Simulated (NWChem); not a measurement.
System: CH$_{6}$AlAsO; SMILES [CH3][Al]([AsH2])[OH]

Here is an NWChem input.

```
start job
memory heap 200 mb stack 900 mb global 1100 mb
geometry units angstroms
  Al     0.872506     0.717352    -0.166844
  As    -0.992871    -0.769614     0.218914
  H     -0.083427    -1.819928    -0.384485
  H     -1.481826    -0.437614    -1.171199
  C      0.944339     2.170994    -1.543385
  H      1.656384     1.945749    -2.344416
  H      1.276906     3.115925    -1.101605
  H     -0.019732     2.363643    -2.023444
  O      2.195677     0.418863     0.776777
  H      2.991526     0.317418     1.280278
end
basis spherical
  * library 6-31g*
end
dft
  xc b3lyp
  iterations 150
end
driver
  maxiter 120
end
task dft optimize
task dft freq
```

The level has its own optimisation; frequencies are unscaled.

Problem. Give the results of this calculation. (B3LYP/6-31G* (spherical d).) Quantities: r Al–As (Å); r Al–C (Å); r Al–O (Å); r C–H (Å); highest harmonic frequency (cm⁻¹); lowest (cm⁻¹); zero-point energy (kcal/mol); dipole (D).

Solution. 
```
Property                           Value
---------------------------------  -----
r Al–As (Å)                        2.450
r Al–C (Å)                         1.969
r Al–O (Å)                         1.722
r C–H (Å)                          1.097
highest harmonic frequency (cm⁻¹)   3825
lowest (cm⁻¹)                         17
zero-point energy (kcal/mol)        40.7
dipole (D)                          2.60
```
